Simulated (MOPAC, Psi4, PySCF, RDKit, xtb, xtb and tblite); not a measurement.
Two geometries of SMILES CCc1ccccc1OC (C9H12O), singlet, relaxed at GFN2-xTB with one dihedral held; other torsions can differ between them too.

Structure A

```
22

C      2.3102    -1.3494     0.0716
C      1.2694    -1.2151    -1.0408
C     -0.0536    -0.7823    -0.4793
C     -1.0511    -1.7023    -0.1996
C     -2.2624    -1.3089     0.3435
C     -2.4850     0.0273     0.6182
C     -1.5016     0.9639     0.3526
C     -0.2796     0.5665    -0.1756
O      0.7302     1.4542    -0.4572
C      0.3593     2.7044    -0.9894
H      1.9838    -2.0786     0.8102
H      2.4466    -0.3914     0.5662
H      3.2651    -1.6710    -0.3380
H      1.6168    -0.4709    -1.7599
H      1.1545    -2.1720    -1.5538
H     -0.8792    -2.7445    -0.4282
H     -3.0290    -2.0416     0.5460
H     -3.4270     0.3484     1.0377
H     -1.6835     2.0059     0.5688
H      1.2548     3.1088    -1.4605
H     -0.4331     2.6007    -1.7364
H      0.0280     3.3991    -0.2094
```

Structure B

```
22

C      2.3028    -1.3742     0.0614
C      1.2687    -1.2290    -1.0559
C     -0.0502    -0.7823    -0.4952
C     -1.0521    -1.6962    -0.2024
C     -2.2554    -1.2917     0.3474
C     -2.4688     0.0473     0.6221
C     -1.4816     0.9745     0.3436
C     -0.2715     0.5672    -0.2037
O      0.7406     1.4716    -0.4662
C      0.4226     2.4966    -1.3793
H      1.9656    -2.1000     0.7985
H      2.4455    -0.4173     0.5564
H      3.2563    -1.7054    -0.3440
H      1.6291    -0.4898    -1.7737
H      1.1449    -2.1844    -1.5699
H     -0.8865    -2.7417    -0.4213
H     -3.0244    -2.0191     0.5610
H     -3.4033     0.3730     1.0544
H     -1.6430     2.0194     0.5645
H      1.3394     3.0667    -1.5221
H      0.0967     2.0828    -2.3402
H     -0.3582     3.1638    -1.0003
```

Task: Which is lower in energy at the level B3LYP-D3(BJ)/def2-SVP // GFN2-xTB in Psi4, and by how much?

Result: A is lower, by 4.67 kJ/mol (dihedral C3–C8–O9–C10: 140° in A, 120° in B).

E(B) − E(A) in kJ/mol at the other levels, on the same two geometries: GFN2-xTB (xtb and tblite) 6.19; MMFF94 // GFN2-xTB (RDKit) 2.53; B3LYP/def2-SVP // GFN2-xTB (Psi4) 4.93; PBE/def2-SVP // GFN2-xTB (Psi4) 6.18; PBE-D3(BJ)/def2-SVP // GFN2-xTB (Psi4) 6.00; UFF // GFN2-xTB (RDKit) 4.79; PM6, restricted, heats of formation // GFN2-xTB (MOPAC) 2.76; AM1, restricted, heats of formation // GFN2-xTB (MOPAC) 0.78; GFN1-xTB // GFN2-xTB (xtb) 4.83; restricted B3LYP/6-31G*, spherical d, density fitting // GFN2-xTB (PySCF) 3.93; restricted Hartree-Fock/6-31G*, spherical d, density fitting // GFN2-xTB (PySCF) 1.49; restricted Hartree-Fock/LANL2DZ, density fitting // GFN2-xTB (PySCF) 1.44.
